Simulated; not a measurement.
Values are calculated unless marked as measured or tabulated.
Species: Ga4+. Configuration: [Ar] 3d9. Level of theory: Dirac Kohn-Sham, BLYP, spin-unpolarised, spherical densities, finite nucleus; open shells are shared between the two j in proportion to 2j + 1; Fermi nuclear charge, rms radius 3.9973 fm (a radial shooting solver on a logarithmic mesh with Libxc functionals).

Unscreened Slater integrals over Kohn-Sham orbitals (hartree). Large and small components are both included.

F0(3d5/2,3d5/2): 1.2343
F2(3d5/2,3d5/2): 0.57923
F4(3d5/2,3d5/2): 0.36194
F0(3d5/2,3d3/2): 1.2378
F2(3d5/2,3d3/2): 0.58079
G2(3d5/2,3d3/2): 0.57999
G4(3d5/2,3d3/2): 0.36243
F0(3d5/2,3p3/2): 1.2807
F2(3d5/2,3p3/2): 0.60961
G1(3d5/2,3p3/2): 0.74704
G3(3d5/2,3p3/2): 0.45741
F0(3d5/2,3p1/2): 1.2902
G3(3d5/2,3p1/2): 0.46115
F0(3d3/2,3d3/2): 1.2414
F2(3d3/2,3d3/2): 0.58238
F0(3d3/2,3p3/2): 1.2844
F2(3d3/2,3p3/2): 0.61110
G1(3d3/2,3p3/2): 0.74805
G3(3d3/2,3p3/2): 0.45812
F0(3d3/2,3p1/2): 1.2940
G1(3d3/2,3p1/2): 0.75627
F0(3p3/2,3p3/2): 1.3411
F2(3p3/2,3p3/2): 0.67056
F0(3p3/2,3p1/2): 1.3513
G2(3p3/2,3p1/2): 0.67462
F0(3p1/2,3p1/2): 1.3617

Time and hardware: the run behind this needed 0.11 s on one thread (processor not recorded).
